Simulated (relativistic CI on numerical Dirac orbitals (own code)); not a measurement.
**Fl XLV: q coefficients and field-shift factors**

Method of calculation: Dirac-Coulomb-Breit CI, separate exchange-only KLI orbitals for each configuration, derivatives by finite differences, unscaled Slater integrals, QED left out (own radial code, finite nucleus).

Configuration list (outside the closed core [Kr] 4d10 4f14 5s2): 5p6.5d2, 5p6.5d.5f, 5p5.5d3, 5p6.5f2, 5p6.5d.6s, 5p6.5f.6s, 5p6.5d.6p. Double excitations out of closed p, d and f shells are left out; levels of such configurations are missing from the list, as are those of other unlisted configurations, and high levels can miss mixing partners.

With x = (α/α₀)² − 1 an excitation energy changes as ω = ω₀ + qx; K = 2q/ω₀ is the relative enhancement. Terms are leading LS components, so labels can repeat. The field-shift factor is F = δν/δ⟨r²⟩ for the transition from the lowest level.

Lowest level 5p6.5d2 3F_2.

| Level | ω₀ (cm⁻¹) | q (cm⁻¹) | K | F (GHz/fm²) |
| --- | --- | --- | --- | --- |
| 5p6.5d2 3P_0 | 62043 | 4355 | 0.14 | 6.96 |
| 5p6.5d2 3F_3 | 360639 | 378600 | 2.1 | 168 |
| 5p6.5d2 3P_2 | 387948 | 378100 | 1.95 | 172 |
| 5p6.5d2 3P_1 | 398125 | 379400 | 1.91 | 172 |
| 5p6.5d2 1G_4 | 401950 | 379700 | 1.89 | 172 |
| 5p6.5d2 3F_4 | 744202 | 756600 | 2.03 | 339 |
| 5p6.5d2 1D_2 | 765154 | 757600 | 1.98 | 345 |
| 5p6.5d2 1S_0 | 826277 | 755400 | 1.83 | 348 |
| 5p5.5d3 3D°_2 | 1393554 | 110300 | 0.158 | 334 |
| 5p5.5d3 5D°_1 | 1412656 | 119700 | 0.17 | 340 |
| 5p5.5d3 3P°_0 | 1417490 | 109000 | 0.154 | 336 |
| 5p5.5d3 3F°_3 | 1431002 | 108900 | 0.152 | 337 |
| 5p5.5d3 5F°_3 | 1720765 | 484700 | 0.563 | 500 |

At this charge energies of transitions that change n are usually good to better than 1 %, and those within a shell (Δn = 0) to a few per cent.
